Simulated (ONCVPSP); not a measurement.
Pseudopotential generation for titanium (Ti): ONCV, PBEsol, scalar-relativistic.

- Element: titanium (Ti)
- Generator: ONCVPSP 4.0.1
- Type: optimised norm-conserving Vanderbilt (ONCV)
- Functional: PBEsol
- Relativity: scalar-relativistic
- Frozen core: [Ne]
- Valence charge: 12
- Reference configuration: 3s2 3p6 3d3 4s1
- Partial waves: 3s+4s: rc 1.55 bohr, ncon 5, nbas 8, qcut 6.4 1/bohr, 2 projectors; 3p: rc 1.10 bohr, ncon 5, nbas 9, qcut 7.8 1/bohr, 2 projectors, debl 1.5 Ha; 3d: rc 2.15 bohr, ncon 3, nbas 7, qcut 7.9 1/bohr, 3 projectors, debl 3.2 Ha
- Local potential: polynomial inside 0.70 bohr (lpopt 1, dvloc0 0 Ha)
- Core correction: polynomial model core, fcfact 0.65

All-electron outer shells of the reference configuration (PBEsol, scalar-relativistic, ld1.x):

```json
{"shell": "2p", "level (eV)": "-440.20", "outermost node (bohr)": "–", "outermost maximum (bohr)": "0.22"}
{"shell": "3s", "level (eV)": "-59.14", "outermost node (bohr)": "0.40", "outermost maximum (bohr)": "0.87"}
{"shell": "3p", "level (eV)": "-35.61", "outermost node (bohr)": "0.37", "outermost maximum (bohr)": "0.90"}
{"shell": "4s", "level (eV)": "-3.74", "outermost node (bohr)": "1.26", "outermost maximum (bohr)": "3.07"}
{"shell": "3d", "level (eV)": "-1.92", "outermost node (bohr)": "–", "outermost maximum (bohr)": "1.02"}
```

Task: Does the generator finish with these settings?

Result: Yes, a potential is produced and its reference levels are reproduced.

Task: Estimate the cutoffs (Ha) at which the residual kinetic energy of the hardest occupied pseudo-wave falls to 1 and 0.1 mHa per electron.

Result: 30 Ha and 174 Ha.

Task: Does the potential have ghost states?

Result: Ghosts flagged at negative energy: d at -545.5 eV; GHOST(+) flagged for s at 246.4 eV. A true bound ghost makes a file unfit for plane-wave use.

Task: Which valence shell sets the plane-wave cutoff?

Result: 3p: 30 Ha for 1 mHa per electron, against 21 Ha for 3d.

Its largest configuration-test error is +32 meV (3s2 3p6 3d2 4s2). 1 of 4 tests not solved or not reliable.

The ONCVPSP run behind this needed 6.2 s of wall time on one thread (processor not recorded).
